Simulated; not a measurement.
Values are calculated unless marked as measured or tabulated.
All-electron atom: Hs2+ in [Rn] 5f14 6d5 7s1 (the NIST ground configuration). Code: a radial shooting solver on a logarithmic mesh with Libxc functionals. Model: Dirac Kohn-Sham, Slater X-alpha with alpha = 0.667, spin-unpolarised, spherical densities, finite nucleus; open shells fill j = l - 1/2 first; Fermi nuclear charge, rms radius 5.97 fm (estimated from 0.836 A^(1/3) + 0.57 fm).

Spin-orbit splittings of the eigenvalues, e(l+1/2) - e(l-1/2), with zeta = 2 splitting/(2l+1) and mean radii in bohr:

| shell | occ. | splitting (eV) | zeta (eV) | <r> j=l-1/2 | <r> j=l+1/2 |
|---|---|---|---|---|---|
| 2p | 6 | 8822 | 5882 | 0.03388 | 0.04655 |
| 3p | 6 | 2115 | 1410 | 0.1057 | 0.1283 |
| 3d | 10 | ? | ? | 0.1095 | 0.1158 |
| 4p | 6 | 593.6 | 395.7 | 0.2405 | 0.2824 |
| 4d | 10 | 99.55 | 39.82 | 0.2743 | 0.2857 |
| 4f | 14 | 28.83 | 8.237 | 0.2656 | 0.2709 |
| 5p | 6 | 165.4 | 110.3 | 0.4977 | 0.5825 |
| 5d | 10 | 23.86 | 9.542 | 0.6225 | 0.6493 |
| 5f | 14 | 4.496 | 1.284 | 0.7941 | 0.8150 |
| 6p | 6 | 30.63 | 20.42 | 1.112 | 1.360 |
| 6d | 5 | 2.209 | 0.8836 | 1.850 | 1.974 |

Estimate the 3d splitting.

Answer. 378.2 eV (zeta = 151.3 eV).

Time and hardware: the run behind this took 0.21 s of wall time on one thread (processor not recorded).
